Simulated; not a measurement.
Reactions of `C=COBO`.

Computed with an electronic-structure code on PBE0-D4/def2-TZVP structures; ΔE is electronic, products minus reactants. CCSD(T)/CBS is the MP2 limit (def2-TZVPP, def2-QZVPP) plus CCSD(T) − MP2 in def2-TZVPP, frozen cores. This one scheme is used for every species. DFT in def2-TZVPP. One conformer a species, not always the lowest. Close contacts that the SMILES don't draw, and that count in the energies: O···B 1.73 Å in `BC(=O)CO`.

| reaction | ωB97X-V (kJ/mol) | ωB97M-V (kJ/mol) | B2PLYP (kJ/mol) |
| --- | --- | --- | --- |
| `C=COBO` + H₂ → `BOC=C` + H₂O | 109 | 111 | 108 |
| `C=COBO` → `CBOC=O` | 50 | 59 | 58 |
| `C=COBO` + `FC[SiH]([SiH3])Cl` → `C=COB(O)Cl` + `FC[SiH2][SiH3]` | 8 | 8 | 7 |
| `C=COBO` → `BC(=O)CO` | 289 | 299 | 308 |
| `C=COBO` + `CCOB(O)O` → `CCOBO` + `C=COB(O)O` | -11 | -11 | -12 |
| `C=COBO` + `CC(C)S` → `CC(S)BO` + `C=COC` | 159 | 161 | 163 |
| `C=COBO` + `CCBCC` → `CCBBO` + `C=COCC` | 209 | 218 | 217 |
| `C=COBO` + orthosilicic acid → `C=CO[Si](O)(O)O` + `OBO` | -7 | -7 | -5 |
| `C=COBO` → `B1COCO1` | 107 | 122 | 132 |
| `C=COBO` → `CB(O)C=O` | 51 | 55 | 57 |

(1) Give the CCSD(T)/CBS values in the same order. (An estimate is asked.)

Largest T1 diagnostic: 0.015, for `CBOC=O`.

Results:

(1) The calculation gave: 105, 66, 10, 307, -10, 164, 217, -6, 128, 58 kJ/mol.

Wall-clock times of runs on species here: PBE0-D4/def2-TZVP vibrational analysis (14 runs), 0.15 s to 6.5 min each. They ran on 2 to 4 threads of various AMD EPYC, Arm Neoverse and Intel Xeon processors (where recorded). Some shared hosts; development build.
